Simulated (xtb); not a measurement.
C$_{2}$H$_{6}$N, charge -1, singlet, at a GFN2-xTB geometry (a state made from the parent by changing its charge). Base run: GFN0-xTB run with xtb 6.7.1.

Geometry (Å):
```xyz
9

C      1.1513    -0.0280     0.0935
N     -0.0348     0.2311    -0.5937
C     -1.1338    -0.0879     0.2042
H      1.2987    -1.1180     0.4243
H      1.2865     0.5523     1.0754
H      2.0182     0.2231    -0.5346
H     -1.1915    -1.1832     0.5450
H     -2.0693     0.1161    -0.3366
H     -1.2036     0.4871     1.1960
```
Charge -1, spin multiplicity 1.
All else is at xtb's defaults.
Base energy -11.96914 Eh.

Variants of this job, named by their change:

```csv
change,ΔE vs base (mEh),HOMO-LUMO gap (eV)
base,0.000,6.78
etemp = 5000,-0.029,6.78
etemp = 10000,-4.047,6.78
acc = 0.1,0.000,6.78
acc = 0.0001,0.000,6.78
file = coord,0.000,6.78
etemp = 10,0.000,6.78
```
